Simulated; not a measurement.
Hf XXXVI, 37 electrons, occupied as [Kr] 4d1.

Method: non-relativistic Kohn-Sham, TPSS, spin-polarised, spherical densities, point nucleus; open shells are filled with parallel spins first (spin-orbit coupling, left out, can overturn this in heavy ions); meta-GGA in the generalised Kohn-Sham scheme; relativity is left out, which matters for an element this heavy; computed with a radial shooting solver on a logarithmic mesh with Libxc functionals.

Energy parts (Ry):
| part | energy |
|---|---|
| total | -27252.3769 |
| kinetic | 27248.2855 |
| electron-nucleus | -60536.4203 |
| Hartree | 6507.0223 |
| exchange-correlation | -471.2644 |

Orbitals (lengths in bohr, moments of r in powers of bohr):
[
 {"orbital": "1s down", "occ.": "1", "eigenvalue (Ry)": "-4534.900", "<r^2>": "0.0005916"},
 {"orbital": "1s up", "occ.": "1", "eigenvalue (Ry)": "-4534.900", "<r^2>": "0.0005916"},
 {"orbital": "2s up", "occ.": "1", "eigenvalue (Ry)": "-830.2697", "<r^2>": "0.009273"},
 {"orbital": "2s down", "occ.": "1", "eigenvalue (Ry)": "-830.1874", "<r^2>": "0.009273"},
 {"orbital": "2p up", "occ.": "3", "eigenvalue (Ry)": "-799.2166", "<r^2>": "0.006868"},
 {"orbital": "2p down", "occ.": "3", "eigenvalue (Ry)": "-799.1552", "<r^2>": "0.006867"},
 {"orbital": "3s up", "occ.": "1", "eigenvalue (Ry)": "-267.1471", "<r^2>": "0.05696"},
 {"orbital": "3s down", "occ.": "1", "eigenvalue (Ry)": "-267.1171", "<r^2>": "0.05693"},
 {"orbital": "3p up", "occ.": "3", "eigenvalue (Ry)": "-253.1239", "<r^2>": "0.05267"},
 {"orbital": "3p down", "occ.": "3", "eigenvalue (Ry)": "-253.0860", "<r^2>": "0.05264"},
 {"orbital": "3d up", "occ.": "5", "eigenvalue (Ry)": "-227.4419", "<r^2>": "0.04089"},
 {"orbital": "3d down", "occ.": "5", "eigenvalue (Ry)": "-227.3711", "<r^2>": "0.04088"},
 {"orbital": "4s up", "occ.": "1", "eigenvalue (Ry)": "-122.2437", "<r^2>": "0.2270"},
 {"orbital": "4s down", "occ.": "1", "eigenvalue (Ry)": "-122.0082", "<r^2>": "0.2272"},
 {"orbital": "4p up", "occ.": "3", "eigenvalue (Ry)": "-116.1663", "<r^2>": "0.2263"},
 {"orbital": "4p down", "occ.": "3", "eigenvalue (Ry)": "-115.9300", "<r^2>": "0.2266"},
 {"orbital": "4d up", "occ.": "1", "eigenvalue (Ry)": "-105.4547", "<r^2>": "0.2188"},
 {"orbital": "4d down", "occ.": "0", "eigenvalue (Ry)": "-105.2174", "<r^2>": "0.2190"},
 {"orbital": "4f up", "occ.": "0", "eigenvalue (Ry)": "-92.54234", "<r^2>": "0.1873"},
 {"orbital": "4f down", "occ.": "0", "eigenvalue (Ry)": "-92.34029", "<r^2>": "0.1873"},
 {"orbital": "5s up", "occ.": "0", "eigenvalue (Ry)": "-69.59727", "<r^2>": "0.6610"},
 {"orbital": "5s down", "occ.": "0", "eigenvalue (Ry)": "-69.50742", "<r^2>": "0.6619"},
 {"orbital": "5p up", "occ.": "0", "eigenvalue (Ry)": "-66.71651", "<r^2>": "0.6753"},
 {"orbital": "5p down", "occ.": "0", "eigenvalue (Ry)": "-66.62817", "<r^2>": "0.6763"},
 {"orbital": "5d up", "occ.": "0", "eigenvalue (Ry)": "-61.75356", "<r^2>": "0.6924"},
 {"orbital": "5d down", "occ.": "0", "eigenvalue (Ry)": "-61.66862", "<r^2>": "0.6935"}
]

The highest occupied level is 4d up at -1434.8 eV. The electron density at the nucleus is 2.674e+05 e/bohr^3. The spin density at the nucleus is -1.172 e/bohr^3 (1s -0.013, 2s -1.665, 3s -0.843, 4s 1.348). Spin moment in Bohr magnetons: 1.

Timing: the run behind this took 0.16 s (wall time) on one thread of Intel Xeon Platinum 8488C. The host was shared, so the time is rough.
